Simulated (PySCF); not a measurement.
Match the calculated data to a structure.

All candidates are C4H10O2SSi2.

| technique | computed result |
| --- | --- |
| 13C NMR | chemical shifts (computed TMS as zero) by class: 116.8 (1 C), 115.1 (1 C), 50.6 (1 C), 49.5 (1 C) ppm [GIAO PBE0/pcSseg-1] |
| NMR, other nuclei | isotropic shieldings of nuclei other than C and H, by class: 108 (2 O), 423 (1 Si), 448 (1 Si), 209 (1 S) ppm [GIAO PBE0/pcSseg-1] |
| Rotational structure | rotational constants A, B, C: 3.079, 0.312, 0.303 GHz [GFN2-xTB] |
| Dipole | 4.44 D [PBE0/pcSseg-1] |
| 1H NMR | chemical shifts (computed TMS as zero) by class: 5.01 (2 H), 4.23 (3 H), 2.68 (3 H), 2.59 (2 H) ppm [GIAO PBE0/pcSseg-1] |

Gas-phase values; electronic properties from PySCF, density fitting. Levels stand in brackets. One conformer (not necessarily the lowest) at the GFN2-xTB geometry, without solvent, vibrations or thermal averaging. GFN2-xTB frequencies show an imaginary mode (31i cm⁻¹), so this geometry is no minimum at that level. NMR values are class means; diastereotopic atoms form classes of their own.

Task: Which candidate is it?
A. `CS(=O)(=O)C[SiH2]C#C[SiH3]`
B. `C=C(S[SiH2]C[SiH3])C(=O)O`
C. `CS[Si@@H]1CC[Si@@H](C=O)O1`

Result: A. It is `CS(=O)(=O)C[SiH2]C#C[SiH3]`. Numbering: `[CH3:1][S:2](=[O:3])(=[O:4])[CH2:5][SiH2:6][C:7]#[C:8][SiH3:9]`. 4 carbons fall into 4 classes; from least to most shielded: alkyne carbon [C7] (116.8 ppm), alkyne carbon [C8] (115.1 ppm), S-methyl carbon [C1] (50.6 ppm), sp3 carbon bound to sulfur [C5] (49.5 ppm). Hydrogen classes from least to most shielded: 2 H on an SiH2 silicon, Si6 (5.01 ppm), 3 H on an SiH3 silicon, Si9 (4.23 ppm), 3 H on an S-methyl carbon, C1 (2.68 ppm), 2 H on an sp3 carbon bound to sulfur, C5 (2.59 ppm). The other shieldings belong to: 108 ppm, sulfonyl oxygen [O3/O4]; 423 ppm, SiH2 silicon [Si6]; 448 ppm, SiH3 silicon [Si9]; 209 ppm, sulfonyl sulfur [S2]. The optimised geometry has point group Cs and is an asymmetric top.

The others, at the same levels:
- `C=C(S[SiH2]C[SiH3])C(=O)O` fails: its computed 13C shifts are 173.3 (1 C), 142.5 (1 C), 133.2 (1 C), -1.3 (1 C) ppm, 1H shifts are 6.95 (1 H), 6.54 (1 H), 6.35 (1 H), 4.94 (2 H), 3.97 (3 H), 0.29 (2 H) ppm and rotational constant A is 1.780 GHz (against 3.079 GHz).
- `CS[Si@@H]1CC[Si@@H](C=O)O1` fails: its computed 13C shifts are 249.0 (1 C), 16.0 (1 C), 9.4 (1 C), 8.6 (1 C) ppm, 1H shifts are 12.32 (1 H), 5.70 (1 H), 4.62 (1 H), 1.91 (3 H), 1.48 (1 H), 1.21 (1 H), 0.98 (1 H), 0.91 (1 H) ppm and rotational constant A is 2.788 GHz (against 3.079 GHz).

Each candidate is one conformer, not necessarily the lowest. The conformers computed, where there is a choice (atom-mapped SMILES and torsion angles):
- `[CH3:1][S:2](=[O:3])(=[O:4])[CH2:5][SiH2:6][C:7]#[C:8][SiH3:9]`: C1–S2–C5–Si6 180°, S2–C5–Si6–C7 180°

The conformers of `C=C(S[SiH2]C[SiH3])C(=O)O` and `CS[Si@@H]1CC[Si@@H](C=O)O1` aren't listed.

Run times: 3 timed runs behind this (PBE0/pcSseg-1 NMR shielding; inputs of 19 atoms) took 90 s to 1.9 min of wall time each, on one thread of Arm Neoverse N1. The hosts were shared, so the times are rough.
